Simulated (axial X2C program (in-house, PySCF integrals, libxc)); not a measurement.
## Which molecule has these constants?

All values come from calculations with an in-house all-electron X2C program for linear molecules (integrals from PySCF), spin-free (one-electron X2C) or two-component (2c: spin–orbit coupling with atomic mean-field Coulomb and Gaunt terms, which also bring small scalar terms), in Dyall basis sets with cores contracted in-house; open shells are unrestricted.

A two-component PBE0 calculation in a Dyall 3-zeta basis gave Re = 1.460 Å, ωe = 1961.0 cm⁻¹, De = 2.70 eV, dipole magnitude 2.64 D, Ω = 0.

Task: Which molecule is it?
A. CuH
B. RgH
C. AgH
D. AuH

Result: A. The others have RgH 1.529 Å and 2674.0 cm⁻¹ (Ω = 0); AuH 1.532 Å and 2276.0 cm⁻¹ (Ω = 0); AgH 1.624 Å and 1763.8 cm⁻¹ (Ω = 0).

Each entry is the lowest single determinant of a limited PBE0 search at one distance. De goes to single-determinant-based atoms at the same level (for ions the charge split of lowest energy) and is withheld (n/a) where an atom does not fit its ground term or J level. Main or longest-lived isotopes. The functionals have no current term, which raises determinants with orbital currents.

Timing: 4 timed runs behind this (inputs of 2 atoms) needed 2.7 to 7.8 s of wall time each, on one thread of various Arm Neoverse and Intel Xeon processors. The hosts were shared, so the times are rough.
